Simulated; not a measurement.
`C=COCCCC` + H₂ → `C=COCC` + `CC`  (hydrogenolysis of a C–C bond)

Isolated molecules relaxed with PBE0-D4/def2-TZVP; ΔE leaves out vibrations. CBS: MP2 limit from def2 TZ/QZ plus the TZ coupled-cluster correction, frozen cores. This one scheme is used for every species. Functionals use def2-TZVPP. One conformer a species, not always the lowest.

Question: Is it downhill or uphill in electronic energy at CCSD(T)/CBS, and by how much? (Best estimate.)

Answer: Computed: Downhill: ΔE = -14.2 kcal/mol.

Question: What do these levels give: r2SCAN-D4, PBE0-D4, PBE, PBE0, MP2/def2-TZVPP, MP2/def2-QZVPP? (Best estimate.)

Answer: the program gave: r2SCAN-D4 -15.0, PBE0-D4 -15.1, PBE -16.8, PBE0 -17.1, MP2/def2-TZVPP -13.3, MP2/def2-QZVPP -13.2 kcal/mol.

Largest T1 diagnostic among the species: 0.012.

The D4 term adds +3.4 kcal/mol with B3LYP and +2.0 kcal/mol with PBE0; it sums over pairs of atoms, weighted by their polarisabilities, and B3LYP, whose exchange is more repulsive, gets the larger term. In def2-TZVPP, CCSD(T) changes the Hartree–Fock value by +6.6 kcal/mol (the triples alone add +1.2 kcal/mol) and MP2 changes it by +7.7 kcal/mol.

B3LYP here is the variant with VWN-RPA as its local correlation; programs differ in this.

Wall times of runs on species here (2 to 19 atoms): PBE0-D4/def2-TZVPP single point (4 runs), 0.05 to 14 s each on 2 to 4 threads, plus one NVIDIA H100 GPU for one of the runs; CCSD(T)/def2-QZVPP single point (2 runs), 0.15 s to 4.8 min each on 2 threads. They ran on AMD EPYC 7R13 or Arm Neoverse V1 (where recorded). Some hosts and some GPUs were shared, and the program was a development build.
